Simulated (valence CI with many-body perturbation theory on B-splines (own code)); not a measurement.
Th8+: calculated level list

Calculated by configuration interaction combined with many-body perturbation theory (CI+MBPT): four valence electrons over a frozen Dirac-Fock core [Xe] 4f14 5d10, a basis of 8 s, 8 p, 9 d, 9 f, 6 g, 3 h, 2 i functions for each j, with the one-electron correlation potential Σ1 (screened to all orders), the two-electron term Σ2, the three-electron term Σ3, Breit, model QED; selected single and double excitations, second order for the rest, scaled by the run's own slope (own B-spline code, finite nucleus).

No measured levels were compared; by estimate levels hold to about 250 cm⁻¹ or 0.2 % of their energy and the worst to 1 %, as in measured heavy ions of charge 2 to 7; those with d or f electrons hold less well. Core correlation moves these levels by up to 16000 cm⁻¹, and in measured spectra 5 to 20 % of such shifts remained as error; rates that hang on mixing are uncertain with them.

Levels 46 to 74 of 74, with energies above the lowest level, (6s^2 6p1/2^2) J=0. "Leading %" is the weight of the configuration and term that name the level; weights of strongly mixed levels are sums over their largest components and can fall short. In the jj column 3d3/2^4 stands for four electrons in 3d with j = 3/2.

```
No.  Configuration  Term  J  E (cm⁻¹)  Leading %      g                   Leading jj
 46        6s²6p6d   ³F°  4    380300         62  1.252      6s^2 6p3/2 6d5/2 (62 %)
 47         5f²6s²    ¹D  2    382020         65  1.121      5f5/2 5f7/2 6s^2 (64 %)
 48        6s²6p6d   ³P°  1    382550         27  1.196         6s^2 6p1/2 7s (39 %)
 49         5f²6s²    ³P  0    383630         94                 5f5/2^2 6s^2 (73 %)
 50        6s²6p6d   ³P°  0    383860         77             6s^2 6p3/2 6d3/2 (77 %)
 51        5f6s6p²   ⁵G°  3    384000         18  1.079  5f5/2 6s 6p1/2 6p3/2 (45 %)
 52        5f6s6p²   ⁵G°  4    384160         44  1.189  5f5/2 6s 6p1/2 6p3/2 (49 %)
 53        5f6s6p²   ⁵F°  2    384450         38  0.962  5f5/2 6s 6p1/2 6p3/2 (78 %)
 54         5f²6s²    ¹I  6    385190         96  1.002      5f5/2 5f7/2 6s^2 (73 %)
 55         5f²6s²    ³P  1    385440         98  1.500      5f5/2 5f7/2 6s^2 (98 %)
 56        5f6s6p²   ⁵F°  1    386570         70  0.279  5f5/2 6s 6p1/2 6p3/2 (86 %)
 57        5f6s6p²   ⁵G°  5    387900         62  1.283  5f7/2 6s 6p1/2 6p3/2 (88 %)
 58         5f²6s²    ³P  2    388890         70  1.357          5f7/2^2 6s^2 (82 %)
 59        5f6s6p²   ⁵D°  3    392820         34  1.199  5f7/2 6s 6p1/2 6p3/2 (87 %)
 60        5f6s6p²   ³G°  4    393530         44  1.205  5f7/2 6s 6p1/2 6p3/2 (47 %)
 61        5f6s6p²   ³G°  5    396030         44  1.240  5f5/2 6s 6p1/2 6p3/2 (50 %)
 62        5f6s6p²   ⁵D°  2    398710         32  1.265  5f5/2 6s 6p1/2 6p3/2 (56 %)
 63        5f6s6p²   ³F°  3    399980         27  1.153  5f5/2 6s 6p1/2 6p3/2 (54 %)
 64        5f6s6p²   ⁵D°  1    401410         29  1.226  5f5/2 6s 6p1/2 6p3/2 (47 %)
 65        5f6s6p²   ⁵G°  6    401470         55  1.258  5f7/2 6s 6p1/2 6p3/2 (92 %)
 66        5f6s6p²   ³G°  4    403960         33  1.189  5f7/2 6s 6p1/2 6p3/2 (61 %)
 67        5f6s6p²   ³D°  2    404210         36  1.022  5f7/2 6s 6p1/2 6p3/2 (65 %)
 68        6s²6p6d   ³D°  3    406890         35  1.155      6s^2 6p3/2 6d5/2 (57 %)
 69        5f6s6p²   ⁵D°  0    407010         57         5f5/2 6s 6p1/2 6p3/2 (73 %)
 70        5f6s6p²   ³G°  3    407090         39  1.022  5f7/2 6s 6p1/2 6p3/2 (43 %)
 71        6s²6p6d   ¹P°  1    408600         31  1.151      6s^2 6p3/2 6d5/2 (52 %)
 72        5f6s6p²   ³F°  4    409270         45  1.115  5f7/2 6s 6p1/2 6p3/2 (48 %)
 73         5f²6s²    ¹S  0    411030         90                 5f7/2^2 6s^2 (72 %)
 74        5f6s6p²   ³F°  2    411340         25  1.118  5f5/2 6s 6p1/2 6p3/2 (40 %)
```

Where two levels of one J and parity lie close, their mixing, g and order are uncertain.

Cost: the calculation behind this took 7.9 min of wall time on one thread of Intel Xeon at 2.3 GHz. The host was shared with other jobs.
